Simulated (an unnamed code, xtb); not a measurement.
One start relaxed at several levels (xtb for GFN2-xTB, else the unnamed code in def2-TZVP; the unnamed code runs restricted): C2H7F2Si2 (charge +1), drawn as [CH2+][Si@@H]([SiH3])C(F)F.

```xyz
13

C      1.2505    -1.0024     0.7119
F      1.0515    -2.3038     1.1305
F      2.3989    -0.9361    -0.0531
Si    -0.2110    -0.4452    -0.3077
C     -1.7441    -0.5428     0.7088
Si     0.1064     1.6630    -0.9723
H      1.3571    -0.3417     1.5967
H     -0.3481    -1.3148    -1.4852
H     -2.0594    -1.4944     1.1216
H     -2.3295     0.3504     0.8968
H      1.3305     1.7390    -1.7831
H      0.2433     2.5280     0.2086
H     -1.0462     2.1009    -1.7733
```
Charge +1, spin multiplicity 1.

Bonds are judged by distance (1.2 times the sum of covalent radii, 1.32 for bridging hydrogen, 1.5 where pieces are held stiffly; atoms across a flat four-ring of two O, N, S or halogen bridges, and doubly bridged s-block atoms, are not joined).

```json
[
 {"level": "GFN2-xTB", "first stationary point": "minimum", "lowering from it (kcal/mol)": "0.0", "final structure": "lost Si–Si; formed C–Si (bonds: 2 C–F, 3 C–H, 3 C–Si, 4 H–Si)", "point group": "C1", "C–F bonds (Å)": "1.356", "C–Si bonds (Å)": "1.837 to 2.038", "Si–Si bonds (Å)": "-", "lowest mode (cm⁻¹)": "22", "rough cost (core-s, shared machine)": "-"},
 {"level": "B3LYP (VWN5)-D3(BJ)", "first stationary point": "minimum", "lowering from it (kcal/mol)": "0.0", "final structure": "formed Si–H, C–Si (bonds: 2 C–F, 3 C–H, 3 C–Si, 5 H–Si, 1 Si–Si)", "point group": "C1", "C–F bonds (Å)": "1.356 to 1.366", "C–Si bonds (Å)": "1.860 to 1.922", "Si–Si bonds (Å)": "2.510", "lowest mode (cm⁻¹)": "34", "rough cost (core-s, shared machine)": "1000"}
]
```

GFN2-xTB: Another start of this set ends 98.7 kcal/mol lower at this level (bonds 1 C–C, 4 C–H, 2 C–Si, 2 F–Si, 3 H–Si; C1).
B3LYP (VWN5)-D3(BJ): Another start of this set ends 108.2 kcal/mol lower at this level (F[Si@@H]1CC[SiH2][F+]1; C1).
